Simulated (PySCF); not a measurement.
All values below come from PBE-D3(BJ)/def2-TZVP // PBE0-D3(BJ)/def2-TZVP (PySCF). Isolated molecules, 0 K electronic values unless said otherwise. One relaxed conformer stands for a flexible species; it need not be the lowest. 

Reference species (SMILES): `O[SiH]([SiH3])[SiH3]` (H–O–Si–Si torsion 57°) (neutral, multiplicity 1).

The HOMO comes out as -6.50 eV and the LUMO is -1.63 eV.

Changed species: `O[SiH2][SiH2][SiH3]` (H–O–Si–Si torsion 178°, O–Si–Si–Si torsion 51°).

Give the shifts of the HOMO and LUMO.

the HOMO falls by 0.25 eV, to -6.75 eV; the LUMO rises by 0.25 eV, to -1.38 eV.
